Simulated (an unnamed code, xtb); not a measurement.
PBE-D3(BJ) against PBE0-D3(BJ) for [SiH2F3]−, multiplicity 1. Each level is taken at its own relaxed geometries (xtb for GFN2-xTB; the unnamed code for the rest; where no basis is named, def2-TZVPD; DFT functionals carry a dispersion term only where D3 is named).

The structure compared is the lowest at PBE0-D3(BJ) among those that both levels reach and that pass the checks made (modes over 15 cm⁻¹, clear bonding, no singlet with degenerate open orbitals and, where defined, T1 under 0.022 for singlets or 0.03 for open shells and <S²> within 0.1 of the pure value). Its geometry at PBE0-D3(BJ):

```xyz
6

Si    -0.0109    -0.0336     0.0000
F      1.4861    -0.5580    -0.6394
F      0.4959     1.5261     0.0000
F     -1.5303     0.4221     0.6394
H     -0.6978    -0.5232    -1.2449
H      0.2569    -0.8335     1.2449
```
Charge -1, spin multiplicity 1.

```csv
quantity,GFN2-xTB,PBE-D3(BJ),PBE0-D3(BJ),PBE-D3(BJ) − PBE0-D3(BJ)
"trigonal bipyramidal, trans H/H (D3h) above trigonal bipyramidal, trans F/F (C2v) [sorted bond angles differing by up to 58°] (kcal/mol)",-,3.7,4.6,-0.9
"trigonal bipyramidal, trans F/H (Cs) above trigonal bipyramidal, trans F/F (C2v) [F–Si 1.65/1.69 against 1.64/1.71 Å; H–Si 1.52/1.55 against 1.50 Å; sorted bond angles differing by up to 60°] (kcal/mol)",-,5.7,5.5,+0.2
shortest F–Si bond (Å),1.631,1.661,1.640,+0.021
longest F–Si bond (Å),1.718,1.735,1.710,+0.025
mean Si–H bond (Å),1.470,1.513,1.504,+0.009
highest mode (cm⁻¹),2166,2033,2091,-58
harmonic zero-point energy (kcal/mol),14.37,14.70,15.34,-0.65
```

A dash: that level gave no like point that passes the checks.

From some starts the two end differently, for example:
- pentagonal planar: PBE-D3(BJ) gives unit of F2HSi + FH held by a long Si···H bond of 2.03 Å (total charge -1), F.F[SiH-]F (Cs minimum); PBE0-D3(BJ) gives same bonds, trigonal bipyramidal, trans F/F (C2v minimum, after following an imaginary mode, 0.0 kcal/mol above the structure compared).

Energy differences are electronic, without zero-point terms. The ab initio and DFT runs are restricted. Only some starts were tried; other isomers or loose complexes may lie lower. Modes are matched by rank, not by symmetry. 

PBE0-D3(BJ) is itself an approximate functional, so these are differences between two approximations. Differences are taken before rounding.
Bonds are judged by distance (1.2 times the sum of covalent radii, 1.32 for bridging hydrogen, 1.5 where pieces are held stiffly; atoms across a flat four-ring of two O, N, S or halogen bridges, and doubly bridged s-block atoms, are not joined).
